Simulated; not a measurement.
Reactions of CH8O4Si2 (`C[SiH](O)O[SiH](O)O`).

Calculated with an electronic-structure code (gas phase, PBE0-D4/def2-TZVP geometries, no zero-point term in ΔE). CCSD(T)/CBS is the MP2 limit (def2-TZVPP, def2-QZVPP) plus CCSD(T) − MP2 in def2-TZVPP, frozen cores. This one scheme is used for every species. Functionals use def2-TZVPP. B3LYP here is the variant with VWN-RPA as its local correlation; programs differ in this. Elements past krypton have def2 core potentials. For As, Ge, Sn outer-core shells are correlated without core-valence functions, which leaves a few kJ/mol of doubt a bond. Scalar relativity is left out up to krypton. One conformer a species, not always the lowest.

```json
{"reaction": "`C[SiH](O)O[SiH](O)O` + `O[SiH2]N[SiH](O)F` → `O[SiH2]N[SiH](O)O` + `C[Si@H](O)O[Si@@H](O)F`", "B3LYP-D4 (kJ/mol)": "-5", "MP2/CBS(def2) (kJ/mol)": "-5", "r2SCAN-D4 (kJ/mol)": "-6", "CCSD(T)/CBS(def2) (kJ/mol)": "-4"}
{"reaction": "`C[SiH](O)O[SiH](O)O` + `O[SiH2]N[Si](O)(F)F` → `C[SiH](O)N[SiH2]O` + `O[SiH](O)O[Si](O)(F)F`", "B3LYP-D4 (kJ/mol)": "5", "MP2/CBS(def2) (kJ/mol)": "2", "r2SCAN-D4 (kJ/mol)": "3", "CCSD(T)/CBS(def2) (kJ/mol)": "3"}
{"reaction": "`C[SiH](O)O[SiH](O)O` + `C#CSC` → `C[SiH](O)O[SiH2]O` + `C#CSCO`", "B3LYP-D4 (kJ/mol)": "203", "MP2/CBS(def2) (kJ/mol)": "217", "r2SCAN-D4 (kJ/mol)": "207", "CCSD(T)/CBS(def2) (kJ/mol)": "210"}
{"reaction": "`C[SiH](O)O[SiH](O)O` + H–F → `O[SiH](O)F` + `C[SiH](O)O`", "B3LYP-D4 (kJ/mol)": "-20", "MP2/CBS(def2) (kJ/mol)": "-17", "r2SCAN-D4 (kJ/mol)": "-24", "CCSD(T)/CBS(def2) (kJ/mol)": "-18"}
{"reaction": "`C[SiH](O)O[SiH](O)O` + `[SnH4]` → `C[SiH](O)[SnH3]` + `O[SiH](O)O`", "B3LYP-D4 (kJ/mol)": "125", "MP2/CBS(def2) (kJ/mol)": "118", "r2SCAN-D4 (kJ/mol)": "123", "CCSD(T)/CBS(def2) (kJ/mol)": "120"}
{"reaction": "`C[SiH](O)O[SiH](O)O` + `N[Si](O)(F)Cl` → `CO[Si](N)(F)Cl` + `O[SiH2]O[SiH](O)O`", "B3LYP-D4 (kJ/mol)": "102", "MP2/CBS(def2) (kJ/mol)": "116", "r2SCAN-D4 (kJ/mol)": "113", "CCSD(T)/CBS(def2) (kJ/mol)": "110"}
{"reaction": "`C[SiH](O)O[SiH](O)O` + `[SiH3]C[AsH2]` → `C[AsH]C[SiH3]` + `O[SiH2]O[SiH](O)O`", "B3LYP-D4 (kJ/mol)": "43", "MP2/CBS(def2) (kJ/mol)": "38", "r2SCAN-D4 (kJ/mol)": "47", "CCSD(T)/CBS(def2) (kJ/mol)": "41"}
{"reaction": "`C[SiH](O)O[SiH](O)O` + `[NH2][GeH2][OH]` → `[OH][GeH2][NH][SiH](O)O` + `C[SiH](O)O`", "B3LYP-D4 (kJ/mol)": "44", "MP2/CBS(def2) (kJ/mol)": "40", "r2SCAN-D4 (kJ/mol)": "43", "CCSD(T)/CBS(def2) (kJ/mol)": "42"}
{"reaction": "`C[SiH](O)O[SiH](O)O` + `[OH][GeH2][SiH3]` → `C[SiH](O)[SiH3]` + `[OH][GeH2][O][SiH](O)O`", "B3LYP-D4 (kJ/mol)": "94", "MP2/CBS(def2) (kJ/mol)": "94", "r2SCAN-D4 (kJ/mol)": "94", "CCSD(T)/CBS(def2) (kJ/mol)": "93"}
{"reaction": "`C[SiH](O)O[SiH](O)O` + `N[SiH](F)F` → `O[SiH](O)N[SiH](F)F` + `C[SiH](O)O`", "B3LYP-D4 (kJ/mol)": "65", "MP2/CBS(def2) (kJ/mol)": "63", "r2SCAN-D4 (kJ/mol)": "63", "CCSD(T)/CBS(def2) (kJ/mol)": "63"}
```

Largest T1 diagnostic: 0.013, for `[SnH4]`.

Wall times of runs on species here (2 to 15 atoms): PBE0-D4/def2-TZVPP single point (28 runs), 0.15 to 16 s each on 2 to 4 threads, plus one NVIDIA H100 GPU for 12 of the runs; r2SCAN-D4/def2-TZVPP single point (28 runs), 0.5 to 18 s each on 2 to 4 threads, plus one NVIDIA H100 GPU for 12 of the runs; B3LYP-D4/def2-TZVPP single point (28 runs), 0.25 to 17 s each on 2 to 4 threads, plus one NVIDIA H100 GPU for 12 of the runs; MP2/def2-QZVPP single point (24 runs), 4.2 to 45 s each on 2 to 4 threads, plus one NVIDIA H100 GPU for 12 of the runs; PBE0-D4/def2-TZVP relaxation (28 runs), 0.76 s to 4.3 min each on 2 to 4 threads, plus one NVIDIA H100 GPU for 12 of the runs; PBE0-D4/def2-TZVP vibrational analysis (16 runs), 1.2 s to 3.7 min each on 2 to 4 threads, plus one NVIDIA H100 GPU for one of the runs. They ran on various AMD EPYC and Arm Neoverse processors (where recorded). Some hosts and some GPUs were shared, and the program was a development build.
